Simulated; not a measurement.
InEt2(iBu) (C8H19In), relaxed as a singlet with RKS r2SCAN-D4/def2-SVP, starting from the GFN2-xTB geometry. Force threshold 0.03 eV/Å.

In the def2 sets In takes a core potential; there is no spin–orbit coupling.

Start:

```xyz
28

In    0.4618   -0.3516   -0.0431
C     2.0323   -0.3099   -1.7020
C     1.9892   -1.6048   -2.5072
H     3.0230   -0.1772   -1.2591
H     1.8393    0.5450   -2.3556
H     2.7361   -1.5969   -3.3053
H     2.1892   -2.4669   -1.8678
H     1.0077   -1.7433   -2.9656
C     0.9565   -1.3619    1.9480
C     0.4571   -2.8026    1.9615
H     0.4933   -0.7998    2.7635
H     2.0391   -1.3380    2.0976
H     0.6746   -3.2853    2.9179
H    -0.6228   -2.8396    1.8039
H     0.9347   -3.3871    1.1730
C    -1.6595    0.3594   -0.4895
C    -1.8770    1.7872   -0.0154
C    -0.9270    2.7449   -0.7269
C    -1.6888    1.8900    1.4943
H    -2.3715   -0.3125   -0.0016
H    -1.8254    0.2910   -1.5687
H    -2.9083    2.0910   -0.2528
H     0.1072    2.4972   -0.4633
H    -1.1214    3.7759   -0.4364
H    -1.0361    2.6609   -1.8071
H    -0.6490    1.6595    1.7485
H    -2.3360    1.1820    2.0097
H    -1.9181    2.8933    1.8494
```

Task: Estimate the energy that the relaxation releases and the steps that it takes.

Result: 21.0 kJ/mol, in 37 steps; 3 min on 4 threads of Arm Neoverse V2 on a shared host. The force fell under the threshold at step 6, but the optimiser went on and released 0.051 eV more. No frequencies were taken in this run, so the end may be a saddle point.

Task: Does the start keep its bonding?

Result: By distances, no bond broke or formed. The bond that changes most is In1–C9, from 2.29 to 2.20 Å (atoms count from 1).

Task: Predict the relaxed structure.

Result: 
```csv
atom,x (Å),y (Å),z (Å)
In1,0.438,-0.546,-0.324
C2,1.941,-0.125,-1.875
C3,2.493,-1.386,-2.544
H4,2.760,0.439,-1.391
H5,1.495,0.553,-2.623
H6,3.268,-1.154,-3.298
H7,2.956,-2.074,-1.816
H8,1.706,-1.957,-3.069
C9,1.039,-1.715,1.438
C10,-0.098,-2.119,2.373
H11,1.792,-1.105,1.973
H12,1.592,-2.602,1.076
H13,0.262,-2.684,3.253
H14,-0.646,-1.242,2.758
H15,-0.842,-2.757,1.866
C16,-1.647,0.151,-0.541
C17,-1.859,1.547,0.057
C18,-0.965,2.590,-0.615
C19,-1.648,1.549,1.570
H20,-2.318,-0.581,-0.058
H21,-1.890,0.153,-1.618
H22,-2.911,1.851,-0.127
H23,0.104,2.379,-0.418
H24,-1.171,3.606,-0.243
H25,-1.099,2.593,-1.709
H26,-0.602,1.288,1.823
H27,-2.297,0.811,2.069
H28,-1.855,2.538,2.011
```
Bond lengths: 5 × C–C 1.53 Å; 3 × C–In 2.20 to 2.21 Å; 19 × C–H 1.10 to 1.11 Å.
